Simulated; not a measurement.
Exchange energies: the exact (Fock) value of the Kohn-Sham orbitals and density-functional approximations, in hartree. Species: Ar [Ar]; Eu [Xe] 4f7 6s2; Sn3+ [Kr] 4d10 5s1; Og [Rn] 5f14 6d10 7s2 7p6; Li [He] 2s1. Method: non-relativistic Kohn-Sham, LDA (Slater exchange, Perdew-Wang correlation), spin-polarised, spherical densities, point nucleus; computed with a radial shooting solver on a logarithmic mesh with Libxc functionals. Every spin shell is full or empty, so the densities are truly spherical. Functionals are evaluated on that one density, not self-consistently.

functional        Ar        Eu      Sn3+        Og        Li
exact       -30.0926  -230.211  -157.950  -645.651  -1.75072
LDA          -27.812   -220.57   -150.26   -624.88   -1.5143
B88          -30.092   -230.68   -157.98   -645.74   -1.7487
PBEsol       -29.084   -225.87   -154.36   -635.54   -1.6540
revPBE       -30.045   -229.94   -157.49   -643.74   -1.7557
OPTX         -30.121   -234.10   -159.91   -660.45   -1.7517
WC           -29.645   -228.87   -156.57   -642.06   -1.6949
AM05         -28.078   -221.16   -150.80   -625.74   -1.5676
SOGGA        -29.073   -225.85   -154.34   -635.51   -1.6508
B86b         -30.117   -230.57   -157.93   -645.24   -1.7475
G96          -30.124   -231.50   -158.49   -648.55   -1.7515
revTPSS      -29.941   -228.41   -156.50   -639.86   -1.7568
r2SCAN       -30.105   -230.12   -157.79   -643.71   -1.7530
MS2          -30.105   -229.06   -157.01   -641.05   -1.7615
MVS          -30.045   -230.56   -158.06   -645.49   -1.7526

Run times: 5 timed runs behind this took 0.05 to 0.24 s of wall time each (median 0.14 s), on one thread (processor not recorded).
